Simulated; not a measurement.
Reactions of BGaH₅ISi, SMILES `[GaH2][BH][SiH2]I`.

Isolated molecules relaxed with PBE0-D4/def2-TZVP; ΔE leaves out vibrations. CCSD(T)/CBS is the MP2 limit (def2-TZVPP, def2-QZVPP) plus CCSD(T) − MP2 in def2-TZVPP, frozen cores. This one scheme is used for every species. Double bonds are as drawn, so ΔE can hold a change between cis and trans. DFT in def2-TZVPP. def2 core potentials past Kr. For Ga, I outer-core shells are correlated without core-valence functions, which leaves a few kJ/mol of doubt a bond. Scalar relativity is left out up to krypton. One conformer a species, not always the lowest. Close contacts that the SMILES don't draw, and that count in the energies: I···B 2.59 Å in `[GaH2][BH][SiH2]I`.

```
                                                                   reaction  r2SCAN-D4 (kJ/mol)  ωB97X-V (kJ/mol)  ωB97M-V (kJ/mol)  PBE0-D4 (kJ/mol)  CCSD(T)/CBS(def2) (kJ/mol)
                         `[GaH2][BH][SiH2]I` + H₂ → `[SiH3][BH][GaH2]` + HI                  90                73                82                92                          92
          `[GaH2][BH][SiH2]I` + `C[SiH3]` → `[SiH3][SiH2]I` + `C[BH][GaH2]`                   7                -4                 5                 7                           9
          `[GaH2][BH][SiH2]I` + `C=CCC#N` → `N#CC[BH][GaH2]` + `C=C[SiH2]I`                 -29               -40               -38               -23                         -30
                    `[GaH2][BH][SiH2]I` + `BC` → `CB[BH][GaH2]` + `[SiH3]I`                 -10               -13                -8                -2                           1
`[GaH2][BH][SiH2]I` + `N/C=C/[SiH3]` → `N/C=C\[SiH2]I` + `[SiH3][BH][GaH2]`                  11                 3                 9                14                          13
        `[GaH2][BH][SiH2]I` + `[SiH3]Cl` → `[SiH3][BH][GaH2]` + `Cl[SiH2]I`                  22                14                20                26                          24
        `[GaH2][BH][SiH2]I` + `[SiH3]CS` → `[SiH3][BH][GaH2]` + `SC[SiH2]I`                  16                 6                12                18                          15
                `[GaH2][BH][SiH2]I` + `CCCl` → `Cl[BH][GaH2]` + `CC[SiH2]I`                -130              -140              -140              -124                        -132
            `[GaH2][BH][SiH2]I` + silanol → `O[BH][GaH2]` + `[SiH3][SiH2]I`                 -38               -51               -43               -43                         -34
                  `[GaH2][BH][SiH2]I` + `OCS` → `SC[SiH2]I` + `O[BH][GaH2]`                -202              -214              -217              -198                        -209
```

Largest T1 diagnostic: 0.015, for `[SiH3][BH][GaH2]`.

Wall-clock times of runs on species here (2 to 11 atoms): PBE0-D4/def2-TZVPP single point (25 runs), 0.05 to 7.5 s each on 2 to 4 threads; B97M-V/def2-TZVPP single point (22 runs), 0.15 to 14 s each on 2 to 4 threads; CCSD(T)/def2-QZVPP single point (5 runs), 0.15 to 24 s each on 2 threads, plus one NVIDIA H100 GPU for 2 of the runs; wB97M-V/def2-TZVPP single point (25 runs), 0.15 to 20 s each on 2 to 4 threads; PBE0-D4/def2-TZVP relaxation (25 runs), 0.15 s to 3 min each on 2 to 4 threads; PBE0-D4/def2-TZVP vibrational analysis (22 runs), 0.15 s to 2.9 min each on 2 to 4 threads. They ran on various AMD EPYC, Arm Neoverse and Intel Xeon processors (where recorded). Some hosts and some GPUs were shared, so the times are rough. The program was a development build.
